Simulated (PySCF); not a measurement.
# Finite-field polarisability of In⁺ (indium, charge +1)

[Kr] 4d10 5s2, closed-shell 1S. Computed with PySCF 2.14 in def2-TZVPPD with the def2 core potential (28 electrons) (7s5p4d2f, 56 functions), with scalar relativity through the core potential. Frozen: 4s2 4p6 4d10. Energy changes in a uniform field (μhartree):

| axis | F (au) | HF | MP2 | CCSD | CCSD(T) |
| --- | --- | --- | --- | --- | --- |
| x | 0.0026 | -100.226 | -96.643 | -94.307 | -94.307 |
| x | 0.0052 | -400.986 | -386.650 | -377.315 | -377.315 |

**Question.** Derive α along x at CCSD(T) from the two fields.

**Answer.** With ΔE = −αF²/2 − γF⁴/24, α = −(16 ΔE(F) − ΔE(2F))/(6F²) = 27.90 bohr³.

**Question.** And the mean polarisability at each level?

**Answer.** HF 29.65, MP2 28.59, CCSD 27.90, CCSD(T) 27.90 bohr³.
